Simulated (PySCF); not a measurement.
C6H5O2P.
Numbering: `[CH2:1]=[CH:2][c:3]1[p:4][cH:5][o:6][c:7]1[CH:8]=[O:9]` (hydrogens: H10, H11 on C1; H12 on C2; H13 on C5; H14 on C8)

Computed, not measured: TDDFT PBE0/def2-SVPD, vertical, gas phase, core orbitals frozen in the response in PySCF. One conformer (not necessarily the lowest) at the GFN2-xTB geometry, without solvent, vibrations or thermal averaging. Torsions of this conformer, `[CH2:1]=[CH:2][c:3]1[p:4][cH:5][o:6][c:7]1[CH:8]=[O:9]`: C1–C2–C3–P4 0°, O6–C7–C8–O9 180°.

Broadening: Gaussians 0.4 eV wide at half height, area fixed by f = 4.319×10⁻⁹ ∫ε dν̃. The width is an assumption, not a result. The curve ends short of the highest state used, and states not computed would add to its high-energy end.

(λ (nm), ε (L mol⁻¹ cm⁻¹)): (226.2, 7057), (233.1, 3175), (240.1, 1858), (247.0, 4618), (254.0, 8917), (260.9, 11387), (267.9, 14201), (274.8, 18562), (281.8, 20083), (288.7, 16654), (295.6, 11184), (302.6, 6403), (309.5, 3238), (316.5, 1402), (323.4, 528), (330.4, 173), (337.3, 59), (344.2, 31), (351.2, 26), (358.1, 23), (365.1, 20), (372.0, 15), (379.0, 10), (385.9, 6), (392.9, 3), (399.8, 2), (406.7, 1), (413.7, 0), (420.6, 0), (427.6, 0)

Question: Locate the maxima and give the states behind the curve.

Answer: 280 nm (4.42 eV), ε about 20000, made up of S3 (88%) (ε in L mol⁻¹ cm⁻¹; maxima over ε = 5, shares over 10%). At its high-energy end, 5.48 eV, the curve is still rising (ε about 7000, from S7). The states used: S1 3.50 eV (f 0.0003); S2 4.19 eV (f 0.067); S3 4.43 eV (f 0.265); S4 4.82 eV (f 0.133); S5 5.14 eV (f 0.0001); S6 5.20 eV (f 0.0031); S7 5.56 eV (f 0.115); S8 6.08 eV (f 0.0099).

Question: What would ε be at 4.42 eV, the highest of these maxima, with half the width (0.2 eV)?

Answer: About 35500 L mol⁻¹ cm⁻¹ against 20200, a factor of about 1.8; a lone state at its own centre would give exactly 2.

Question: Does any computed singlet lie in the visible range?

Answer: No computed singlet lies in the visible range (380 to 750 nm); the lowest, at 354 nm, stands 0.24 eV above its violet end (3.26 eV); a Tamm–Dancoff triplet lies at 468 nm, without intensity as long as spin–orbit coupling is left out.

Question: On this curve, what absorbance would a 10⁻³ mol/L sample give at 355 nm over a 1 cm path?

Answer: 355 nm is 3.493 eV, where ε is about 25 L mol⁻¹ cm⁻¹, so A = ε c l ≈ 0.025 (Beer–Lambert, with the gas-phase spectrum and the assumed width).

Run time: the TDDFT PBE0/def2-SVPD run behind this (14 atoms in its input) took 47 s of wall time on one thread of Arm Neoverse V1, with a peak memory of 0.88 GiB. The host was shared, so the time is rough.
